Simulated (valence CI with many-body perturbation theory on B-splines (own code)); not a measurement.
**Which ion has this spectrum?**

A relativistic CI+MBPT calculation for an atom or ion with 83 electrons gives these levels (cm⁻¹):

| J | Parity | E | g |
| --- | --- | --- | --- |
| 3/2 | odd | 0.0 | 1.57 |
| 3/2 | odd | 16995 | 1.30 |
| 5/2 | odd | 22059 | 1.20 |
| 1/2 | odd | 29790 | 0.67 |
| 3/2 | odd | 47182 | 1.26 |
| 1/2 | even | 62152 | 2.10 |
| 3/2 | even | 72389 | 0.79 |
| 5/2 | even | 75163 | 1.24 |
| 1/2 | odd | 77917 | 0.67 |
| 3/2 | even | 80435 | 1.69 |
| 1/2 | even | 81838 | 1.25 |
| 3/2 | odd | 82417 | 1.34 |
| 5/2 | even | 84756 | 1.40 |
| 3/2 | even | 85747 | 1.01 |

The energies are calculated, with errors of perhaps 300 cm⁻¹, more in some levels.

Which is it?
A. Bi
B. Po+
C. At2+
D. Fr4+

B. Po+, ground level (6s^2 6p1/2^2 6p3/2) J=3/2.

Time and hardware: the calculation behind this took 11 min (wall time) on one thread of Intel Xeon at 2.3 GHz. The host was shared with other jobs.
